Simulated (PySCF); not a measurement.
Mesitylene, SMILES Cc1cc(C)cc(C)c1 (GFN2-xTB optimised geometry):

```
21

C     -2.476     0.033     0.021
C     -0.976     0.018    -0.001
C     -0.282    -1.183    -0.001
C      1.105    -1.211     0.001
C      1.841    -2.518    -0.026
C      1.799    -0.009     0.000
C      1.129     1.206     0.000
C      1.892     2.497     0.024
C     -0.258     1.206     0.000
H     -2.863     0.924    -0.468
H     -2.880    -0.847    -0.474
H     -2.832     0.033     1.052
H     -0.832    -2.115    -0.003
H      1.993    -2.838    -1.057
H      1.275    -3.292     0.487
H      2.817    -2.423     0.445
H      2.880    -0.020    -0.001
H      2.850     2.391    -0.482
H      1.326     3.292    -0.455
H      2.087     2.795     1.055
H     -0.790     2.148     0.000
```

Level of theory: B3LYP/def2-SVP in PySCF.

Task: What are the frontier orbital energies and the dipole moment?

Result: HOMO-2 -9.02 eV, HOMO-1 -6.40 eV, HOMO -6.40 eV, LUMO 0.07 eV, LUMO+1 0.08 eV; dipole moment 0.06 D.

On the same geometry PBE/def2-SVP (PySCF) gives HOMO-2 -7.78 eV, HOMO-1 -5.63 eV, HOMO -5.63 eV, LUMO -0.67 eV, LUMO+1 -0.66 eV; dipole moment 0.07 D.

Meta-Löwdin charges at B3LYP/def2-SVP: C1 -0.29, C2 0.03, C3 -0.14, C4 0.03, C5 -0.29, C6 -0.14, C7 0.03, C8 -0.29, C9 -0.14, H10 0.10, H11 0.10, H12 0.11, H13 0.09, H14 0.11, H15 0.10, H16 0.10, H17 0.09, H18 0.10, H19 0.10, H20 0.11, H21 0.09.
